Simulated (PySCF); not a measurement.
Run record: excited-state job, `COC[C@@H]1CN[SiH2]C1`.

Method: TDDFT PBE0/def2-SVPD, vertical, gas phase, core orbitals frozen in the response (PySCF 2.14.0, density-fitted response routines). Geometry: PBE0-D3(BJ)/def2-SVP. The command runs a driver script over a list of jobs; the input below is this job's line of settings and its coordinates in Å.

Command:
```bash
OMP_NUM_THREADS=1 python probes_run.py task.json out
```

Input:
```
{"job": {"kind": "uv", "xc": "PBE0", "basis": "def2-SVPD", "ip": true}, "charge": 0, "multiplicity": 1}
C      3.043097    -0.787853    -0.070682
O      1.669878    -0.625847     0.081184
C      1.194917     0.604401    -0.382039
C     -0.304928     0.686694    -0.167859
C     -0.687538     0.661669     1.318830
N     -2.118112     0.430202     1.383846
Si    -2.728387    -0.472615     0.030494
C     -1.080700    -0.430625    -0.887920
H      3.616839    -0.023742     0.491185
H      3.353762    -0.728273    -1.133278
H      3.313580    -1.780614     0.316228
H      1.426055     0.726813    -1.461279
H      1.700528     1.438813     0.150323
H     -0.636456     1.658236    -0.575417
H     -0.416283     1.625118     1.787687
H     -0.094301    -0.125035     1.825857
H     -2.540789     0.483272     2.300974
H     -3.194228    -1.865206     0.344656
H     -3.869823     0.201715    -0.670436
H     -1.148258    -0.254848    -1.972093
H     -0.559246    -1.390225    -0.736103
```

**Question.** Estimate the output.

**Answer.** 
```
coarse grid: 17264 points
cycle   1  E = -616.8492334953  dE =  8.051e-01  |g| = 6.183e-01  |ddm| = 6.470e+00
cycle   2  E = -616.7493497687  dE =  9.988e-02  |g| = 9.323e-01  |ddm| = 1.987e+00
cycle   3  E = -616.9328300120  dE = -1.835e-01  |g| = 6.706e-02  |ddm| = 1.226e+00
cycle   4  E = -616.9334973908  dE = -6.674e-04  |g| = 3.369e-02  |ddm| = 1.339e-01
cycle   5  E = -616.9337481520  dE = -2.508e-04  |g| = 8.243e-03  |ddm| = 5.707e-02
cycle   6  E = -616.9337628837  dE = -1.473e-05  |g| = 2.229e-03  |ddm| = 1.994e-02
cycle   7  E = -616.9337639957  dE = -1.112e-06  |g| = 5.114e-04  |ddm| = 3.951e-03
final grid: 160008 points
cycle   8  E = -617.0194877910  dE = -4.459e-05  |g| = 1.045e-02  |ddm| = 1.633e-01
cycle   9  E = -617.0194687138  dE =  1.908e-05  |g| = 1.423e-02  |ddm| = 3.332e-02
cycle  10  E = -617.0195121798  dE = -4.347e-05  |g| = 1.201e-03  |ddm| = 1.788e-02
cycle  11  E = -617.0195125054  dE = -3.256e-07  |g| = 2.078e-04  |ddm| = 1.861e-03
cycle  12  E = -617.0195125141  dE = -8.732e-09  |g| = 8.562e-05  |ddm| = 6.328e-04
cycle  13  E = -617.0195125158  dE = -1.691e-09  |g| = 2.499e-05  |ddm| = 2.201e-04
cycle  14  E = -617.0195125160  dE = -1.532e-10  |g| = 2.161e-06  |ddm| = 5.221e-05
converged SCF energy = -617.0195125160

Static polarisability (au): isotropic 98.545, principal 86.643 91.700 117.292

Singlet excitations
state   eV       nm        f      main configurations
  1   5.7152    216.9   0.00644   H->L+1 0.62, H->L 0.36
  2   5.9569    208.1   0.00347   H->L 0.53, H->L+1 0.33, H->L+2 0.10
  3   6.6373    186.8   0.00850   H->L+2 0.67, H->L+3 0.16
  4   6.7645    183.3   0.00368   H->L+3 0.61, H->L+4 0.17, H->L+2 0.11
  5   6.8785    180.2   0.00334   H->L+5 0.51, H->L+4 0.22, H->L+3 0.15
  6   6.9681    177.9   0.02037   H-1->L 0.42, H->L+5 0.21, H->L+4 0.20
  7   7.0293    176.4   0.01018   H-1->L 0.33, H->L+4 0.28, H->L+5 0.17
  8   7.4282    166.9   0.01860   H->L+6 0.63, H->L+7 0.20
  9   7.5036    165.2   0.00207   H-1->L+1 0.84, H-1->L 0.08
 10   7.5786    163.6   0.00891   H-1->L+2 0.65, H->L+7 0.12, H-1->L 0.08

Triplet excitations (Tamm-Dancoff, eV): 5.4245 5.8347 6.5377 6.6512
Vertical ionisation energy (delta-SCF) = 8.2930 eV
```

The SCF starts on a coarse grid where the log names one; the energy can jump when the final grid takes over, and dE then counts from the start density on the new grid. H and L stand for HOMO and LUMO; the number after each pair is its weight.

**Question.** Give the mean polarisability as a volume in Å³, and the ratio of the largest to the smallest principal value.

**Answer.** 98.545 au × 0.148185 = 14.60 Å³; 117.292/86.643 = 1.35.

Summary of the converged run: HOMO -6.43 eV, LUMO 0.57 eV; lowest singlet 5.72 eV; lowest triplet 5.42 eV (Tamm–Dancoff); mean polarisability 98.5 au.

**Question.** How long does this job take on one thread, AMD EPYC (x86_64), on a shared host? And the peak memory of the process?

**Answer.** About 9.1 min (density and orbital grids were written too), with 1.1 GiB resident at the peak, the Python interpreter and its libraries included.

One conformer stands for the species.
Labels such as C1 count atoms from 1, the log's own numbers from 0.
